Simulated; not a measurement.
Reactions of `C[SiH2]O[SiH2]Cl`.

Program: an electronic-structure code. Geometries: PBE0-D4/def2-TZVP. ΔE: electronic, gas phase. CCSD(T)/CBS is the MP2 limit (def2-TZVPP, def2-QZVPP) plus CCSD(T) − MP2 in def2-TZVPP, frozen cores. This one scheme is used for every species. DFT in def2-TZVPP. def2 core potentials past Kr. For I, Se outer-core shells are correlated without core-valence functions, which leaves a few kJ/mol of doubt a bond. Scalar relativity is left out up to krypton. Each species was taken in one conformer, which may not be the lowest.

```tsv
reaction	HF/CBS(def2) (kcal/mol)	ωB97X-V (kcal/mol)	CCSD(T)/CBS(def2) (kcal/mol)
`C[SiH2]O[SiH2]Cl` + H₂ → `C[SiH2]O[SiH3]` + HCl	18.4	21.8	22.3
`C[SiH2]O[SiH2]Cl` → `C[SiH2]O` + `[SiH]Cl`	78.1	78.9	76.8
`C[SiH2]O[SiH2]Cl` → `O[SiH]([SiH3])CCl`	78.7	69.2	70.5
`C[SiH2]O[SiH2]Cl` → `CO[SiH]([SiH3])Cl`	54.1	48.3	50.8
`C[SiH2]O[SiH2]Cl` → `O[SiH2][SiH2]CCl`	82.0	72.8	74.0
`C[SiH2]O[SiH2]Cl` + `BN[SiH2][SiH3]` → `BN([SiH2][SiH3])[SiH2]Cl` + `C[SiH2]O`	21.7	16.7	16.1
`C[SiH2]O[SiH2]Cl` + `FCI` → `FC(I)[SiH2]Cl` + `C[SiH2]O`	40.5	33.0	32.5
`C[SiH2]O[SiH2]Cl` → `C[SiH](Cl)[SiH2]O`	38.5	30.4	31.2
`C[SiH2]O[SiH2]Cl` + `[SiH3]N[SiH2]Cl` → `[SiH3]N([SiH2]Cl)[SiH2]Cl` + `C[SiH2]O`	22.0	15.5	14.9
`C[SiH2]O[SiH2]Cl` + `C[SeH]` → `C[Se][SiH2]Cl` + `C[SiH2]O`	20.1	14.4	13.5
```

Largest T1 diagnostic: 0.013, for `[SiH]Cl`.

Wall-clock times of runs on species here (2 to 15 atoms): PBE0-D4/def2-TZVPP single point (18 runs), 0.05 to 7.5 s each on 2 to 4 threads, plus one NVIDIA H100 GPU for 2 of the runs; PBE0-D4/def2-TZVP vibrational analysis (14 runs), 0.15 s to 6.1 min each on 2 to 4 threads. They ran on various AMD EPYC and Arm Neoverse processors (where recorded). Some hosts and some GPUs were shared with other jobs. The program was a development build.
